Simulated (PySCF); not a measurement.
Here is a job for PySCF.
```python
from pyscf import gto, scf, dft

mol = gto.M(
    atom='''
C    -0.113138   -1.673188    0.009367
C     0.548551   -0.556984   -0.005074
C    -0.072797    0.716799   -0.002318
H     0.061678   -2.721787    0.011804
H     1.644219   -0.484411   -0.020722
N    -0.554513    1.755205   -0.000419
''',
    basis='6-31g*',
    charge=0,
    spin=1,
    verbose=4,
)

mf = dft.UKS(mol)
mf.xc = 'pbe'
mf.kernel()
```

**Question.** Predict the <S^2> from PBE/6-31G* in PySCF.

**Answer.** 0.761

**Question.** What Mulliken (on the basis functions themselves) charges in atom order does PBE/6-31G* give?

**Answer.** C1 -0.12, C2 -0.18, C3 0.20, H4 0.20, H5 0.21, N6 -0.31

These values belong to the state on which the SCF converged, which isn't shown to be the lowest.
